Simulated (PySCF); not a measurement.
**Vibration and rotation of AcC**

ROHF-SCS-MP2 constants of AcC, quartet, about 0.1 electrons in the 5f shell (Mulliken) (basis Ac ANO-RCC-VDZP, C ANO-RCC-VDZP; spin-free X2C with a Gaussian nucleus; PySCF 2.14; masses 227.0277 and 12.0000 u):

- ωe: 632.1 cm⁻¹
- ωexe: 1.86 cm⁻¹
- Be: 0.29915 cm⁻¹
- αe: 0.00137 cm⁻¹

Q: What force constant and bond length do these constants imply?

A: Reduced mass μred = 11.398 u; k = 5.8918×10⁻⁷·μred·ωe² (u, cm⁻¹, mdyn/Å) = 2.68 mdyn/Å; Re = √(16.8576/(μred·Be)) (u, cm⁻¹, Å) = 2.224 Å.

Q: Estimate the centrifugal constant D from the Kratzer relation and find the Dunham coefficient a1.

A: D = 4Be³/ωe² = 2.68e-07 cm⁻¹; a1 = −1 − αeωe/(6Be²) = -2.61.

Correlated steps freeze 35 core orbitals. These are scalar-relativistic numbers at best; spin–orbit coupling would shift them, the dissociation energy most. The state is the lowest single determinant that the PBE0 search found; with open d or f shells the true ground state can be another one.
